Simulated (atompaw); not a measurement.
# Plane-wave convergence, PAW (atompaw) potential for Os (Z = 76)

- Element: Os (Z = 76)
- Generator: atompaw 4.2.0.5
- Type: PAW
- Functional: PBEsol
- Relativity: scalar-relativistic
- Frozen core: [Kr] 4d10 4f14
- Valence charge: 16
- Reference configuration: 5s2 5p6 5d6 6s1 6p0 (charge +1)
- Partial waves: 5s (bound): rc 1.30 bohr; 6s (bound): rc 2.45 bohr; 5p (bound): rc 1.80 bohr; 6p (bound, empty): rc 2.45 bohr; 5d (bound): rc 2.45 bohr; 5d channel at -0.6 Ry: rc 2.45 bohr
- Local potential: bessel scheme, radius 2.25 bohr
- Core correction: smooth core density matched at 2.40 bohr
- Augmentation charge: gaussian compensation charge, radius 2.15 bohr; PAW radius 2.45 bohr; waves and projectors: custom rrkj vanderbiltortho

The pseudo-atom Hamiltonian at the reference potential is diagonalised in spherical Bessel functions j_l(qr) that vanish at 20 bohr, with q² up to the cutoff. All-electron valence levels (Ry): 5s -7.3251, 6s -0.9694, 5p -4.3330, 6p -0.5188, 5d -1.0425.

Q: How do the lowest levels (Ry) of each channel move with the cutoff, and are there ghosts?

A:

| cutoff (Ry) | s #1 | s #2 | p #1 | p #2 | p #3 | d #1 | f #1 | f #2 | Σ f·Δε (mRy) |
| --- | --- | --- | --- | --- | --- | --- | --- | --- | --- |
| 8 | -5.8524 | -0.9690 | -1.8812 | -0.5152 | -0.1483 | -0.8995 | -0.0555 | 0.0377 | 18514.3 |
| 15 | -7.1428 | -0.9693 | -4.2169 | -0.5187 | -0.1490 | -1.0383 | -0.0555 | 0.0377 | 1086.3 |
| 25 | -7.3144 | -0.9694 | -4.3316 | -0.5188 | -0.1490 | -1.0422 | -0.0555 | 0.0377 | 31.0 |
| 40 | -7.3248 | -0.9694 | -4.3327 | -0.5188 | -0.1490 | -1.0425 | -0.0555 | 0.0377 | 2.7 |
| 55 | -7.3249 | -0.9694 | -4.3329 | -0.5188 | -0.1490 | -1.0425 | -0.0555 | 0.0377 | 1.0 |
| 80 | -7.3251 | -0.9694 | -4.3330 | -0.5188 | -0.1490 | -1.0425 | -0.0555 | 0.0377 | 0.2 |
| 400 | -7.3251 | -0.9694 | -4.3330 | -0.5188 | -0.1490 | -1.0425 | -0.0555 | 0.0377 | 0.0 |

Result: no extra level below or beside the all-electron valence levels (s, p, d, f tested); 10 mRy is reached at 35 Ry and 1 mRy at 60 Ry.

Time and hardware: the atompaw run behind this took 11 s of wall time on one thread (processor not recorded).
